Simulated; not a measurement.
Reaction (formal exchange of groups at the Si–C bond): `BC[SiH2]S` + `[GaH3]` → `S[SiH2][GaH2]` + `BC`

Gas-phase electronic energies from the program, PBE0-D4/def2-TZVP geometries. CCSD(T)/CBS is the MP2 limit (def2-TZVPP, def2-QZVPP) plus CCSD(T) − MP2 in def2-TZVPP, frozen cores. This one scheme is used for every species. DFT in def2-TZVPP. B3LYP here is the variant with VWN-RPA as its local correlation; programs differ in this. For Ga outer-core shells are correlated without core-valence functions, which leaves a few kJ/mol of doubt a bond. Scalar relativity is left out up to krypton. Each species was taken in one conformer, which may not be the lowest.

Q: Is it downhill or uphill in electronic energy at CCSD(T)/CBS, and by how much? (Best estimate.)

A: The calculation gave: Nearly level: ΔE = -2.3 kJ/mol.

Q: What do these levels give: revPBE-D4, BLYP-D4, B3LYP-D4, BHLYP-D4, revPBE, CAM-B3LYP, MP2/def2-SVP, CCSD/def2-SVP, HF/def2-TZVPP, CCSD/def2-TZVPP, MP2/def2-QZVPP, CCSD/CBS(def2)? (Estimate.)

A: the program gave: revPBE-D4 -8.2, BLYP-D4 -8.7, B3LYP-D4 -5.9, BHLYP-D4 -3.5, revPBE -14.9, CAM-B3LYP -0.6, MP2/def2-SVP 3.3, CCSD/def2-SVP -2.8, HF/def2-TZVPP 1.9, CCSD/def2-TZVPP 0.1, MP2/def2-QZVPP 4.8, CCSD/CBS(def2) -2.7 kJ/mol.

Largest T1 diagnostic among the species: 0.013.

From PBE to PBE0 (25 % exact exchange), in def2-TZVPP and without D4, ΔE moves by +4.3 kJ/mol. Leaving LDA and LC-ωPBE aside and taking each functional with its dispersion term where it has one, the values, not all of them listed here, spread over 15.3 kJ/mol, from PBE-D4 to ωB97M-V. LDA lies +7.2 kJ/mol from PBE without D4.

Wall times of runs on species here (4 to 11 atoms): revPBE-D4/def2-TZVPP single point (4 runs), 0.65 to 3.3 s each; BHLYP-D4/def2-TZVPP single point (4 runs), 0.9 to 5.5 s each; wB97M-V/def2-TZVPP single point (4 runs), 2.8 to 19 s each; PBE0-D4/def2-TZVP vibrational analysis (4 runs), 14 s to 3.4 min each. They ran on 2 threads of AMD EPYC 9R45 or Arm Neoverse V1 (where recorded). Some hosts were shared, so the times are rough. The program was a development build.
